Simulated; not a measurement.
Program: an electronic-structure code. Geometries: PBE0-D4/def2-TZVP. ΔE: electronic, gas phase. CCSD(T)/CBS adds triple-zeta CCSD(T) − MP2 to the extrapolated MP2 energy (def2 sets, frozen cores). This one scheme is used for every species. Functionals use def2-TZVPP. B3LYP here is the variant with VWN-RPA as its local correlation; programs differ in this. HSE06 is defined as in plane-wave codes. One conformer a species, not always the lowest.

Reaction (hydrogenolysis of a C–F bond): `C[SiH](F)OCF` + H₂ → `CO[SiH](C)F` + H–F

`C[SiH](F)OCF`:

Z-matrix (Å, degrees):
```
C
Si 1 1.843
H 1 1.092 2 110.6
H 1 1.093 2 110.3 3 -119.5
H 1 1.093 2 110.7 3 120.6
F 2 1.601 1 108.5 3 -58.7
O 2 1.647 1 113.3 3 60.7
H 2 1.477 1 114.1 3 -179.5
C 7 1.372 2 127.0 1 -70.8
F 9 1.379 7 110.5 2 64.4
H 9 1.092 7 108.6 2 -178.0
H 9 1.095 7 111.8 2 -54.5
```

H₂:

```xyz
2

H    -0.288    0.035   -0.234
H     0.288   -0.035    0.234
```

`CO[SiH](C)F`:

Cartesian coordinates in Å:
```
C 0.386 -0.529 2.033
O 0.101 -0.662 0.658
Si -0.110 0.584 -0.370
C -0.306 -0.099 -2.070
F -1.430 1.398 0.032
H 0.775 -1.481 2.396
H 1.137 0.247 2.216
H -0.519 -0.282 2.596
H 1.007 1.553 -0.221
H -1.147 -0.796 -2.107
H 0.596 -0.634 -2.374
H -0.491 0.702 -2.789
```

H–F:

```xyz
2

F    -0.212    0.015   -0.408
H     0.212   -0.015    0.408
```

```
           level  ΔE (kJ/mol)  difference from CCSD(T)/CBS
         BLYP-D4        -56.8                         17.2
        HSE06-D4        -67.0                          7.0
        PBE-QIDH        -72.0                          2.0
           B3LYP        -65.0                          9.0
         LC-ωPBE        -68.1                          5.9
    MP2/def2-SVP        -57.4                         16.6
CCSD(T)/def2-SVP        -54.2                         19.8
   HF/def2-QZVPP        -69.0                          5.0
  MP2/def2-QZVPP        -77.0                         -3.0
    HF/CBS(def2)        -69.1                          4.9
     CCSD(T)/CBS        -74.0                            0
```

Largest T1 diagnostic among the species: 0.011.

The D4 term adds +3.0 kJ/mol with B3LYP and +1.7 kJ/mol with PBE0; it sums over pairs of atoms, weighted by their polarisabilities, and B3LYP, whose exchange is more repulsive, gets the larger term. Leaving LDA and LC-ωPBE aside and taking each functional with its dispersion term where it has one, the values spread over 15.2 kJ/mol, from PBE-QIDH to BLYP-D4. LDA lies +4.8 kJ/mol from PBE without D4. From BLYP to BHLYP (50 % exact exchange), in def2-TZVPP and without D4, ΔE moves by −6.7 kJ/mol.

CCSD(T)/CBS has its own doubt, a few kJ/mol and more with outer-core shells, so smaller differences from it don't rank the levels.

Wall-clock times of runs on species here (2 to 12 atoms): CCSD(T)/def2-QZVPP single point (2 runs), 0.15 to 0.75 s each on 2 threads; PBE0-D4/def2-TZVPP single point (4 runs), 0.05 to 4.8 s each on 2 to 4 threads; LC-wPBE/def2-TZVPP single point (2 runs), 2.5 to 2.7 s each on 4 threads; PBE0-D4/def2-TZVP relaxation (4 runs), 0.15 to 44 s each on 2 to 4 threads; MP2/def2-QZVPP single point (2 runs), 23 to 35 s each on 4 threads; CCSD(T)/def2-TZVPP single point (4 runs), 0.1 s to 4.9 min each on 2 to 4 threads. They ran on Arm Neoverse V1 or Arm Neoverse V2 (where recorded). Some hosts were shared, and the program was a development build.
